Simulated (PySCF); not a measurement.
HBe, charge +1, singlet, at a GFN2-xTB geometry (such geometries of metal compounds can be far from the true shape) (a state made from the parent by changing its charge).

Here is a job for PySCF.
```python
from pyscf import gto, scf, dft

mol = gto.M(
    atom='''
Be   -0.00000000   -0.00000000   -0.27954677
H     0.00000000    0.00000000    1.11818707
''',
    basis='cc-pvtz',
    charge=1,
    verbose=4,
)

mf = dft.RKS(mol)
mf.xc = 'pbe'
mf.kernel()
mf.analyze()
```

Task: What HOMO-LUMO gap does PBE/cc-pVTZ (PySCF) give?

Result: 4.06 eV

Task: Predict the HOMO energy from PBE/cc-pVTZ.

Result: -15.64 eV

Task: Give the nuclear repulsion energy at the level PBE/cc-pVTZ.

Result: 1.5144 Eh

Task: What number of basis functions does PBE/cc-pVTZ give?

Result: 44

Task: Give the total energy at the level PBE/cc-pVTZ.

Result: -14.9057 Eh
